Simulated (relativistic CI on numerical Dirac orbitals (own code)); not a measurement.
## One change at a time: Es⁷⁺

Base calculation: Dirac-Coulomb-Breit CI, separate exchange-only KLI orbitals for each configuration, QED by a radiative potential, unscaled Slater integrals.

CI space (outside the closed core [Xe] 4f14 5d10): 5f⁶6s²6p⁶, 5f⁸6s²6p⁴, 5f⁵6s²6p⁶6d, 5f⁵6s²6p⁶7s, 5f⁸6p⁶, 5f⁷6s6p⁶, 5f⁴6s²6p⁶7s², 5f⁵6s²6p⁶7d. Levels of other configurations are missing.

Variants: (1) valence Slater integrals scaled by 0.9; (2) only the first 3 configurations; (3) only the first configuration. Shifts of the energy above 5f⁶6s²6p⁶ ⁵D0, in cm⁻¹, for the lowest level and the first level of each name with at least 55 % of one term (blank where a level changes its place among those of its configuration and J or its character, or is not in the variant):

| Level | Base | Δ(1) | Δ(2) | Δ(3) |
| --- | --- | --- | --- | --- |
| 5f⁶6s²6p⁶ ⁵D0 | 0.0 | 0.0 | 0.0 | 0.0 |
| 5f⁶6s²6p⁶ ⁷F1 | 6684.8 | +821.8 | -17.6 | -405.4 |
| 5f⁶6s²6p⁶ ⁷F2 | 12429.1 | +1169.5 | -27.2 | -614.9 |
| 5f⁶6s²6p⁶ ⁷F3 | 17029.4 | +1212.5 | -31.5 | -718.8 |
| 5f⁶6s²6p⁶ ⁷F4 | 20757.0 | +1112.3 | -32.8 | -760.1 |
| 5f⁶6s²6p⁶ ⁷F5 | 23587.1 | +865.8 | -31.1 | -750.0 |
| 5f⁶6s²6p⁶ ⁵D2 | 40656.2 | -581.3 | -14.0 | -389.5 |
| 5f⁶6s²6p⁶ ⁵L8 | 47586.7 | -1538.8 | -31.7 | -874.9 |
| 5f⁶6s²6p⁶ ⁵L9 | 50656.5 | -1579.0 | -33.9 | -945.6 |
| 5f⁶6s²6p⁶ ⁵F1 | 55805.6 | -1937.7 | -12.1 | -235.7 |
| 5f⁶6s²6p⁶ ³O11 | 68014.7 | -2696.9 | -42.4 | -1245.6 |
| 5f⁶6s²6p⁶ ⁵K9 | 69819.2 | -2659.8 | -35.3 | -840.6 |

At this charge configurations can still be misplaced by up to about 7 % of their energy. Terms inside the open d or f shell come out 10 to 20 % too wide with unscaled integrals. Levels and lines within the n = 5 or 6 shells can be off by up to 10 % or somewhat more, and those that change n by about 2 %, since core polarisation is missing.

Ionisation energy from the two ground configurations alone: base 115.748 eV; valence Slater integrals scaled by 0.9 115.644 eV. The NIST ASD value (theoretical) is 112.9 eV. The gap of more than 2 % comes from missing correlation, or from a tabulated value that is itself an estimate.

LS names give the leading component of a level, which can be under half, so a name can repeat, a term be missing and a line seem to break the LS rules.

Cost: 4 timed runs behind this took 0.45 to 25 s of wall time each, on one thread (processor not recorded).
